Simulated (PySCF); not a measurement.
**Radial density of Rf⁶²⁺ (rutherfordium, charge +62)**

UHF, [Kr] 4d6, high-spin 5D determinant. Calculation: PySCF 2.14, in an even-tempered Gaussian basis (17 s from 10 bohr⁻², ratio 2.5; 11 p from 13 bohr⁻², ratio 2.5; 8 d from 13 bohr⁻², ratio 2.5; 4 f from 58 bohr⁻², ratio 2.7; 3 g from 87 bohr⁻², ratio 2.7); the non-relativistic Hamiltonian (point nucleus).

| r (bohr) | 4πr²ρ (e/bohr) | 4πr²(ρα − ρβ) |
| --- | --- | --- |
| 0.000266 | 0.6840 | 0.0000 |
| 0.000447 | 1.864 | 0.0000 |
| 0.000751 | 4.949 | 0.0000 |
| 0.00126 | 12.59 | 0.0000 |
| 0.00213 | 29.78 | -0.0001 |
| 0.00358 | 62.40 | -0.0002 |
| 0.00601 | 107.1 | -0.0001 |
| 0.0101 | 135.4 | 0.0046 |
| 0.0170 | 127.7 | 0.0708 |
| 0.0286 | 157.0 | 0.7245 |
| 0.0481 | 194.5 | 4.2356 |
| 0.0810 | 167.7 | 8.3588 |
| 0.136 | 150.2 | -0.0255 |
| 0.229 | 76.28 | 18.2870 |
| 0.385 | 28.00 | 6.4954 |
| 0.648 | 0.2321 | 0.0636 |

A non-relativistic calculation at this Z misses sizeable relativistic shifts. Spin-orbit coupling is strong in this species (close to jj coupling), so the high-spin LS determinant is a model state, not a physical level.

Task: Where is the radial spin density 4πr²(ρα − ρβ) most negative, and why is it negative at all?

Result: Around r = 0.136 bohr, down to -0.0255 e/bohr: exchange with the open shell polarises the paired shells in an unrestricted calculation.
